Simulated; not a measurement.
The numbers below are computed, except where a source is named.
Exchange energies: the exact (Fock) value of the Kohn-Sham orbitals and density-functional approximations, as 100 (|E| - |E exact|)/|E exact|, negative where the magnitude is too small. Species: Cu+ [Ar] 3d10; Ar [Ar]; Mo [Kr] 4d5 5s1; In3+ [Kr] 4d10; H 1s1. Code: a radial shooting solver on a logarithmic mesh with Libxc functionals. Model: non-relativistic Kohn-Sham, r2SCAN, spin-polarised, spherical densities, point nucleus; meta-GGA in the generalised Kohn-Sham scheme. Every spin shell is full or empty, so the densities are truly spherical. Functionals are evaluated on that one density, not self-consistently.

functional,Cu+,Ar,Mo,In3+,H
exact (hartree),-65.5349,-30.1723,-119.853,-153.222,-0.310339
LDA,-5.74,-7.64,-5.19,-4.96,-14.12
B88,+0.43,-0.06,+0.06,-0.03,-0.66
revPBE,+0.17,-0.21,-0.25,-0.33,-0.39
RPBE,+0.25,-0.07,-0.19,-0.28,-0.17
PW91,+0.37,-0.15,+0.02,-0.07,-1.56
PW86,+0.54,+0.39,-0.06,-0.24,-0.09
OPTX,+1.02,+0.06,+1.06,+1.19,-0.43
AM05,-5.18,-6.75,-4.80,-4.60,-10.91
G96,+0.65,+0.05,+0.35,+0.30,-0.24
APBE,+0.85,+0.52,+0.38,+0.26,-0.31
SCAN,+0.49,+0.30,+0.24,+0.15,+0.12
MS2,-0.03,+0.02,-0.49,-0.62,+0.16

Cost: 5 timed runs behind this took 0.1 to 0.28 s of wall time each (median 0.26 s), on one thread (processor not recorded).
